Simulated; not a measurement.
All-electron atom: Rf in [Rn] 5f14 6d2 7s2 (the NIST ground configuration).

All-electron calculation, scalar-relativistic Kohn-Sham, PBE, spin-unpolarised, spherical densities, finite nucleus; Fermi nuclear charge, rms radius 5.95 fm (estimated from 0.836 A^(1/3) + 0.57 fm). Program: a radial shooting solver on a logarithmic mesh with Libxc functionals.

Energy parts (Ry):
| part | energy |
|---|---|
| total | -76921.7782 |
| kinetic | 96205.0397 |
| electron-nucleus | -200006.2798 |
| Hartree | 28064.6343 |
| exchange-correlation | -1185.1724 |

Orbitals (lengths in bohr, moments of r in powers of bohr; <r^-3> diverges for s and p1/2; r(max) is where P^2 peaks):
\begin{tabular}{lrrrrrr}
orbital & occ. & eigenvalue (Ry) & <r^-3> & <1/r> & <r^2> & r(max) \\ \hline
1s & 2 & -11586.72 & - & 156.3 & 0.0001812 & 0.006353 \\
2s & 2 & -2276.924 & - & 36.93 & 0.002660 & 0.03947 \\
2p & 6 & -1794.252 & 81660 & 28.35 & 0.002577 & 0.03521 \\
3s & 2 & -596.6712 & - & 13.40 & 0.01713 & 0.1129 \\
3p & 6 & -466.2272 & 20810 & 11.05 & 0.01949 & 0.1190 \\
3d & 10 & -374.0625 & 2028 & 10.07 & 0.01645 & 0.09804 \\
4s & 2 & -162.5930 & - & 5.874 & 0.07716 & 0.2503 \\
4p & 6 & -120.2209 & 5831 & 4.963 & 0.09384 & 0.2739 \\
4d & 10 & -85.08929 & 529.8 & 4.467 & 0.1012 & 0.2764 \\
4f & 14 & -50.49560 & 123.3 & 4.123 & 0.09405 & 0.2350 \\
5s & 2 & -38.48669 & - & 2.743 & 0.3085 & 0.5051 \\
5p & 6 & -24.73198 & 1557 & 2.302 & 0.4037 & 0.5695 \\
5d & 10 & -12.45924 & 120.4 & 1.943 & 0.5373 & 0.6317 \\
6s & 2 & -5.67022 & - & 1.172 & 1.455 & 1.046 \\
6p & 6 & -2.45659 & 239.4 & 0.8878 & 2.405 & 1.282 \\
5f & 14 & -1.28719 & 16.34 & 1.407 & 1.070 & 0.7413 \\
7s & 2 & -0.42874 & - & 0.3815 & 12.27 & 2.765 \\
6d & 2 & -0.15800 & 5.669 & 0.4669 & 10.07 & 1.950 \\
\end{tabular}

The highest occupied level is 6d at -2.150 eV. The density falls to 0.001 e/bohr^3 at r = 4.98 bohr. The electron density at the nucleus is 1.951e+07 e/bohr^3 (large components only). For comparison, the ionisation energy in NIST's Atomic Spectra Database is 6.02 eV (theoretical). In exact Kohn-Sham theory the highest level is minus the ionisation energy, but local and semilocal functionals leave it too shallow, through self-interaction and a potential that decays too fast; potentials with the right tail come closer. Summed over all electrons, <r^2> = 88.79 bohr^2, which gives a Langevin (diamagnetic) susceptibility term of -70.3 x 10^-6 cm^3/mol.

Beside tabulated values, note that spin-unpolarised runs miss the spin-polarisation part of the exchange energy of open shells, and scalar-relativistic runs lack spin-orbit coupling.

Run time: the run behind this took 0.21 s of wall time on one thread (processor not recorded).
